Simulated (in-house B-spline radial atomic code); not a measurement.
Ionisation energies along the 48-electron series, configuration 1s2 2s2 2p6 3s2 3p6 3d10 4s2 4p6 4d10 4f5/2(2), as differences of self-consistent energies. Dirac energy differences include first-order Breit, QED and recoil terms. NIST's values go from ground level to ground level; the uncertainty of those that are theory runs from under 0.1 % in few-electron ions to several per cent in heavy many-electron ones. Computed with a radial B-spline atomic code at the basis-set limit: Dirac-Hartree-Fock, jj configuration that fills j = l - 1/2 first, finite nuclei.

A number in brackets counts the electrons of a j subshell.

```json
{"ion": "Tl33+", "configuration after": "[Kr] 4d10 4f5/2(1)", "ionisation energy (eV)": "1271.2", "IE/(q+1)² (eV)": "1.0997", "-ε less Coulomb ΔSCF (eV)": "2.2534", "Breit and QED recoil part (eV)": "-0.13103", "tabulated value (eV)": "1290", "computed minus tabulated (eV)": "-18.8"}
{"ion": "Pb34+", "configuration after": "[Kr] 4d10 4f5/2(1)", "ionisation energy (eV)": "1341.4", "IE/(q+1)² (eV)": "1.095", "-ε less Coulomb ΔSCF (eV)": "2.2683", "Breit and QED recoil part (eV)": "-0.15718", "tabulated value (eV)": "1360", "computed minus tabulated (eV)": "-18.6"}
{"ion": "Bi35+", "configuration after": "[Kr] 4d10 4f5/2(1)", "ionisation energy (eV)": "1413.3", "IE/(q+1)² (eV)": "1.0905", "-ε less Coulomb ΔSCF (eV)": "2.2826", "Breit and QED recoil part (eV)": "-0.18514", "tabulated value (eV)": "1440", "computed minus tabulated (eV)": "-26.7"}
{"ion": "Po36+", "configuration after": "[Kr] 4d10 4f5/2(1)", "ionisation energy (eV)": "1486.9", "IE/(q+1)² (eV)": "1.0861", "-ε less Coulomb ΔSCF (eV)": "2.2961", "Breit and QED recoil part (eV)": "-0.21497", "tabulated value (eV)": "1510", "computed minus tabulated (eV)": "-23.1"}
{"ion": "At37+", "configuration after": "[Kr] 4d10 4f5/2(1)", "ionisation energy (eV)": "1562.3", "IE/(q+1)² (eV)": "1.0819", "-ε less Coulomb ΔSCF (eV)": "2.309", "Breit and QED recoil part (eV)": "-0.24668", "tabulated value (eV)": "1590", "computed minus tabulated (eV)": "-27.7"}
{"ion": "Rn38+", "configuration after": "[Kr] 4d10 4f5/2(1)", "ionisation energy (eV)": "1639.4", "IE/(q+1)² (eV)": "1.0779", "-ε less Coulomb ΔSCF (eV)": "2.3214", "Breit and QED recoil part (eV)": "-0.28036", "tabulated value (eV)": "1660", "computed minus tabulated (eV)": "-20.6"}
{"ion": "Fr39+", "configuration after": "[Kr] 4d10 4f5/2(1)", "ionisation energy (eV)": "1718.3", "IE/(q+1)² (eV)": "1.0739", "-ε less Coulomb ΔSCF (eV)": "2.3331", "Breit and QED recoil part (eV)": "-0.316", "tabulated value (eV)": "1740", "computed minus tabulated (eV)": "-21.7"}
{"ion": "Ra40+", "configuration after": "[Kr] 4d10 4f5/2(1)", "ionisation energy (eV)": "1798.9", "IE/(q+1)² (eV)": "1.0701", "-ε less Coulomb ΔSCF (eV)": "2.3444", "Breit and QED recoil part (eV)": "-0.35368", "tabulated value (eV)": "1820", "computed minus tabulated (eV)": "-21.1"}
{"ion": "Ac41+", "configuration after": "[Kr] 4d10 4f5/2(1)", "ionisation energy (eV)": "1881.2", "IE/(q+1)² (eV)": "1.0664", "-ε less Coulomb ΔSCF (eV)": "2.3551", "Breit and QED recoil part (eV)": "-0.3934", "tabulated value (eV)": "1900", "computed minus tabulated (eV)": "-18.8"}
{"ion": "Th42+", "configuration after": "[Kr] 4d10 4f5/2(1)", "ionisation energy (eV)": "1965.2", "IE/(q+1)² (eV)": "1.0629", "-ε less Coulomb ΔSCF (eV)": "2.3654", "Breit and QED recoil part (eV)": "-0.4353", "tabulated value (eV)": "1980", "computed minus tabulated (eV)": "-14.8"}
{"ion": "Pa43+", "configuration after": "[Kr] 4d10 4f5/2(1)", "ionisation energy (eV)": "2051.0", "IE/(q+1)² (eV)": "1.0594", "-ε less Coulomb ΔSCF (eV)": "2.3752", "Breit and QED recoil part (eV)": "-0.47929", "tabulated value (eV)": "2060", "computed minus tabulated (eV)": "-9.0"}
{"ion": "U44+", "configuration after": "[Kr] 4d10 4f5/2(1)", "ionisation energy (eV)": "2138.6", "IE/(q+1)² (eV)": "1.0561", "-ε less Coulomb ΔSCF (eV)": "2.3846", "Breit and QED recoil part (eV)": "-0.52557", "tabulated value (eV)": "2140", "computed minus tabulated (eV)": "-1.4"}
{"ion": "Np45+", "configuration after": "[Kr] 4d10 4f5/2(1)", "ionisation energy (eV)": "2227.8", "IE/(q+1)² (eV)": "1.0529", "-ε less Coulomb ΔSCF (eV)": "2.3937", "Breit and QED recoil part (eV)": "-0.57399", "tabulated value (eV)": "2230", "computed minus tabulated (eV)": "-2.2"}
{"ion": "Pu46+", "configuration after": "[Kr] 4d10 4f5/2(1)", "ionisation energy (eV)": "2318.8", "IE/(q+1)² (eV)": "1.0497", "-ε less Coulomb ΔSCF (eV)": "2.4023", "Breit and QED recoil part (eV)": "-0.62482", "tabulated value (eV)": "2310", "computed minus tabulated (eV)": "8.8"}
```

Timing: 28 timed runs behind this took 0.43 to 0.81 s of wall time each (median 0.69 s), on one thread (processor not recorded).
